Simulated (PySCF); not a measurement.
Isomers of C6H12F3P.

All values: PBE0/pcSseg-1 (PySCF) at GFN2-xTB geometries, gas phase, one conformer each.

Question: Rank by the lowest IAO charge on any atom, highest value first.
A. `[CH3:1][CH2:2][CH2:3][PH:4][CH2:5][CH2:6][C:7]([F:8])([F:9])[F:10]` with C1–C2–C3–P4 180°, C2–C3–P4–C5 -165°, C3–P4–C5–C6 -174°, P4–C5–C6–C7 -61°
B. `C=CP(C)(C)(C)C(F)(F)F`
C. `[CH3:1][CH:2]([CH3:3])[CH2:4][PH:5][CH2:6][C:7]([F:8])([F:9])[F:10]` with C1–C2–C4–P5 176°, C2–C4–P5–C6 179°, C4–P5–C6–C7 82°

Answer: A (-0.433 e), C (-0.486 e), B (-0.706 e).

Question: Rank by the lowest Hirshfeld charge on any atom, lowest value first.
A. `[CH3:1][CH2:2][P:3]([CH2:4][CH3:5])[CH2:6][C:7]([F:8])([F:9])[F:10]` with C1–C2–P3–C4 85°, C2–P3–C4–C5 -178°, C2–P3–C6–C7 94°
B. `[CH3:1][CH2:2][CH2:3][PH:4][CH2:5][CH2:6][C:7]([F:8])([F:9])[F:10]` with C1–C2–C3–P4 180°, C2–C3–P4–C5 -165°, C3–P4–C5–C6 -174°, P4–C5–C6–C7 -61°
C. `C=CP(C)(C)(C)C(F)(F)F`
D. `[CH3:1][CH2:2][P:3]([CH:4]([CH3:5])[CH3:6])[C:7]([F:8])([F:9])[F:10]` with C1–C2–P3–C4 172°, C2–P3–C4–C5 159°

Answer: C (-0.201 e), A (-0.142 e), D (-0.127 e), B (-0.116 e).

Question: Rank by HOMO energy, highest first.
A. `C=CP(C)(C)(C)C(F)(F)F`
B. `[CH3:1][CH2:2][CH2:3][PH:4][CH2:5][CH2:6][C:7]([F:8])([F:9])[F:10]` with C1–C2–C3–P4 180°, C2–C3–P4–C5 -165°, C3–P4–C5–C6 -174°, P4–C5–C6–C7 -61°
C. `[CH3:1][CH:2]([CH3:3])[CH2:4][PH:5][CH2:6][C:7]([F:8])([F:9])[F:10]` with C1–C2–C4–P5 176°, C2–C4–P5–C6 179°, C4–P5–C6–C7 82°

Answer: A (-6.42 eV), B (-6.97 eV), C (-7.32 eV).

All values together:

```
               SMILES  μ (D)  HOMO (eV)  LUMO (eV)  lowest IAO charge (e)  highest IAO charge (e)  lowest Hirshfeld charge (e)  highest Hirshfeld charge (e)
   CC(C)(C)PCC(F)(F)F   3.47      -7.21       0.51             -0.485 (C)              +0.810 (C)                   -0.141 (C)                    +0.254 (C)
   CCP(C(C)C)C(F)(F)F   2.58      -7.39       0.43             -0.428 (C)              +0.622 (C)                   -0.127 (C)                    +0.212 (C)
C=CP(C)(C)(C)C(F)(F)F   3.43      -6.42      -0.47             -0.706 (C)              +1.211 (P)                   -0.201 (C)                    +0.372 (P)
     CCP(CC)CC(F)(F)F   3.33      -6.99       0.78             -0.488 (C)              +0.810 (C)                   -0.142 (C)                    +0.252 (C)
       CCCPCCC(F)(F)F   2.81      -6.97       0.73             -0.433 (C)              +0.805 (C)                   -0.116 (C)                    +0.261 (C)
     CC(C)CPCC(F)(F)F   2.73      -7.32       0.55             -0.486 (C)              +0.807 (C)                   -0.140 (C)                    +0.256 (C)
```

Conformers: `[CH3:1][C:2]([CH3:3])([CH3:4])[PH:5][CH2:6][C:7]([F:8])([F:9])[F:10]` with C2–P5–C6–C7 -171°; `[CH3:1][CH2:2][P:3]([CH:4]([CH3:5])[CH3:6])[C:7]([F:8])([F:9])[F:10]` with C1–C2–P3–C4 172°, C2–P3–C4–C5 159°; `[CH3:1][CH2:2][P:3]([CH2:4][CH3:5])[CH2:6][C:7]([F:8])([F:9])[F:10]` with C1–C2–P3–C4 85°, C2–P3–C4–C5 -178°, C2–P3–C6–C7 94°; `[CH3:1][CH2:2][CH2:3][PH:4][CH2:5][CH2:6][C:7]([F:8])([F:9])[F:10]` with C1–C2–C3–P4 180°, C2–C3–P4–C5 -165°, C3–P4–C5–C6 -174°, P4–C5–C6–C7 -61°; `[CH3:1][CH:2]([CH3:3])[CH2:4][PH:5][CH2:6][C:7]([F:8])([F:9])[F:10]` with C1–C2–C4–P5 176°, C2–C4–P5–C6 179°, C4–P5–C6–C7 82°.

Run times: 6 timed runs behind this (PBE0/pcSseg-1 NMR shielding; inputs of 22 atoms) needed 57 s to 2.8 min of wall time each (median 83 s), on one thread of Arm Neoverse V1 (where recorded). Some hosts were shared with other jobs.
